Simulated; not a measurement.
Th IV, configuration [Rn] 5f1 (the NIST ground configuration).

Calculated with a radial shooting solver on a logarithmic mesh with Libxc functionals: Dirac Kohn-Sham, BLYP, spin-unpolarised, spherical densities, finite nucleus; open shells are shared between the two j in proportion to 2j + 1; Fermi nuclear charge, rms radius 5.7848 fm.

Energy parts (hartree):
total: -26522.0554
kinetic: 32072.9512
electron-nucleus: -68004.5435
Hartree: 9869.7384
exchange-correlation: -460.2015

Orbitals (lengths in bohr, moments of r in powers of bohr; r(max) is where P^2 peaks):
orbital	occ.	eigenvalue (hartree)	r(max)	<r^4>	<1/r>	<r>	small-component weight
1s1/2	2	-4031.088	0.008453	2.205e-07	117.8	0.01411	1.21e-01
2s1/2	2	-747.2960	0.05021	0.00003024	29.66	0.05847	2.84e-02
2p1/2	2	-720.7984	0.03601	0.00001738	29.64	0.04745	2.85e-02
2p3/2	4	-594.6205	0.04469	0.00003170	22.22	0.05741	2.43e-02
3s1/2	2	-187.7268	0.1416	0.001077	10.82	0.1521	9.71e-03
3p1/2	2	-175.5339	0.1311	0.0009162	10.73	0.1430	9.67e-03
3p3/2	4	-146.6367	0.1484	0.001421	8.776	0.1610	8.44e-03
3d3/2	4	-126.9089	0.1144	0.0009053	8.679	0.1390	8.33e-03
3d5/2	6	-120.9770	0.1190	0.001028	8.275	0.1443	8.02e-03
4s1/2	2	-47.65260	0.3156	0.02219	4.632	0.3317	3.49e-03
4p1/2	2	-42.16887	0.3116	0.02271	4.524	0.3303	3.39e-03
4p3/2	4	-34.72125	0.3455	0.03399	3.850	0.3664	2.91e-03
4d3/2	4	-25.87060	0.3337	0.03628	3.667	0.3643	2.71e-03
4d5/2	6	-24.49282	0.3436	0.04063	3.526	0.3753	2.59e-03
4f5/2	6	-12.88157	0.2941	0.04573	3.248	0.3677	2.25e-03
4f7/2	8	-12.53039	0.2985	0.04835	3.195	0.3732	2.20e-03
5s1/2	2	-10.98742	0.6610	0.4187	2.035	0.6985	1.09e-03
5p1/2	2	-8.89559	0.6819	0.5110	1.924	0.7291	9.99e-04
5p3/2	4	-7.19003	0.7539	0.7739	1.676	0.8088	8.39e-04
5d3/2	4	-4.12250	0.8225	1.389	1.448	0.9168	6.52e-04
5d5/2	6	-3.87299	0.8467	1.576	1.396	0.9457	6.17e-04
6s1/2	2	-2.37363	1.422	10.14	0.8573	1.546	2.62e-04
6p1/2	2	-1.77630	1.556	16.20	0.7603	1.725	2.10e-04
6p3/2	4	-1.49158	1.743	25.73	0.6641	1.937	1.68e-04
5f5/2	0.428571	-0.83379	1.158	18.69	0.8432	1.575	2.44e-04
5f7/2	0.571429	-0.81062	1.182	20.61	0.8231	1.613	2.34e-04

The highest occupied level is 5f7/2 at -22.058 eV. The density falls to 0.001 e/bohr^3 at r = 3.70 bohr. For comparison, the ionisation energy in NIST's Atomic Spectra Database is 28.65 eV (measured). In exact Kohn-Sham theory the highest level is minus the ionisation energy, but local and semilocal functionals leave it too shallow, through self-interaction and a potential that decays too fast; potentials with the right tail come closer. The electron density at the nucleus is 5.218e+06 e/bohr^3.

Beside tabulated values, note that spin-unpolarised runs miss the spin-polarisation part of the exchange energy of open shells.

Cost: the calculation behind this took 0.18 s of wall time on one thread (processor not recorded).
